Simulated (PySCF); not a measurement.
# A survey of $^{31}$P NMR shifts

Calculated, not measured (PySCF 2.14.0 with density-fitted response routines): NMR shieldings at PBE0/pcSseg-1/GIAO, GFN2-xTB structure. A single conformation, no solvent model, equivalent nuclei averaged, non-relativistic Hamiltonian.

Shieldings were converted by a linear fit to measured shifts: $^{31}$P: δ = 270.09 − 0.828σ (rms 18.1 ppm, 64 shifts vs H3PO4, solution or neat liquid). A few per cent of atoms miss by over 2 rms, more outside the fitted compound classes.

**Question.** Give the $^{31}$P shifts of `C=C/P=P/c1ccco1`, `FC(F)(F)c1cpccp1`, `CC(=O)c1ccpcp1`.

**Answer.** 
| compound | environment | δ (ppm) |
| --- | --- | --- |
| [CH2:1]=[CH:2]/[P:3]=[P:4]/[c:5]1[cH:6][cH:7][cH:8][o:9]1 | P3: phosphorus bonded to C, P | 431.4 |
| [CH2:1]=[CH:2]/[P:3]=[P:4]/[c:5]1[cH:6][cH:7][cH:8][o:9]1 | P4: phosphorus bonded to C, P | 426.6 |
| [F:1][C:2]([F:3])([F:4])[c:5]1[cH:6][p:7][cH:8][cH:9][p:10]1 | P7: phosphorus bonded to 2 C, in a 6-membered ring | 218.6 |
| [F:1][C:2]([F:3])([F:4])[c:5]1[cH:6][p:7][cH:8][cH:9][p:10]1 | P10: phosphorus bonded to 2 C, in a 6-membered ring | 209.4 |
| [CH3:1][C:2](=[O:3])[c:4]1[cH:5][cH:6][p:7][cH:8][p:9]1 | P9: phosphorus bonded to 2 C, in a 6-membered ring | 253.3 |
| [CH3:1][C:2](=[O:3])[c:4]1[cH:5][cH:6][p:7][cH:8][p:9]1 | P7: phosphorus bonded to 2 C, in a 6-membered ring | 242.4 |

**Question.** Match the shifts 267.9, 162.7, 43.0, 19.1, -220.0 ppm to `C[Si@@H](P)C#Cc1ccco1`, `Cc1cpc(C=O)pc1`, `CSc1ccc(C)cp1`, `CC(=O)C[P@@](C)(=O)C(F)(F)F`, `C#CCP1(=S)CC=CC1`.

**Answer.** 267.9: Cc1cpc(C=O)pc1 (phosphorus bonded to 2 C, in a 6-membered ring); 162.7: CSc1ccc(C)cp1 (phosphorus bonded to 2 C, in a 6-membered ring); 43.0: C#CCP1(=S)CC=CC1 (phosphorus bonded to 3 C, S, in a 5-membered ring); 19.1: CC(=O)C[P@@](C)(=O)C(F)(F)F (phosphorus bonded to 3 C, O); -220.0: C[Si@@H](P)C#Cc1ccco1 (phosphorus bonded to Si, 2 H).

Timing: 8 timed runs behind this (PBE0/pcSseg-1 NMR shielding; inputs of 13 to 19 atoms) took 37 s to 2.6 min of wall time each (median 63 s), on one thread of various Arm Neoverse and Intel Xeon processors (where recorded). Some hosts were shared with other jobs.
